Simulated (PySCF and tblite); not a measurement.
Values are calculated unless marked as measured or tabulated.
C6H6O3, numbered as in [CH3:1][O:2][C:3](=[O:4])[c:5]1[cH:6][cH:7][cH:8][o:9]1. The ensemble was built from 90 distance-geometry starts (ETKDG and KDG, MMFF94s, GFN2-xTB) and rests on PBE0-D3(BJ)/def2-SVP geometries. Weights use PBE0-D3(BJ)/def2-SVPD (IEF-PCM, chloroform) energies plus GFN2-xTB zero-point and thermal terms (modes under about 100 cm⁻¹ blended into free rotors). Symmetry numbers and mirror images are counted. Conformers within 3 kcal/mol (GFN2-xTB free energy) were kept, 8 at most. GIAO shieldings: PBE0/pcSseg-1 (IEF-PCM, chloroform). Shifts are against TMS (¹H), TMS (¹³C) at the same level. (PySCF 2.14, tblite 0.8.)

Torsions listed: C1–O2–C3–O4, O2–C3–C5–O9.

```
conformer     shape  point group  mirror pair  ΔE(DFT)  Δ(G−E) at 400 K  δ H6 (ppm)
        1  0°, 180°           Cs           no     0.00             0.00        7.46
        2   -1°, 0°           Cs           no     0.12            -0.02        7.68
```

Energies in kcal/mol; the thermal term leaves out symmetry numbers and mirror images.

Problem. Work out the weights at 400 K and the ¹H shift of H6 under fast exchange.

Solution. RT = 0.795 kcal/mol. Each conformer gets RT ln(σ/g), with σ the rotational symmetry number and g = 2 for a mirror pair: 1: σ = 1, g = 1, G = 0.00 + 0.00 + 0.00 = 0.00, 0.00 above the lowest, exp(−ΔG/RT) = 1.000; 2: σ = 1, g = 1, G = 0.12 − 0.02 + 0.00 = 0.11, 0.11 above the lowest, exp(−ΔG/RT) = 0.873. The sum is 1.873, so the weights are 53.4, 46.6 %. The averaged shift is 7.56 ppm. At 298.15 K it is 7.56 ppm. At 298.15 K the leading conformer alone gives 7.46 ppm and bare DFT energies give 7.56 ppm.

Run time: the run behind this (15 atoms in its input) took 2.2 min (wall time) on one thread of Arm Neoverse V2. The host was shared with other jobs.
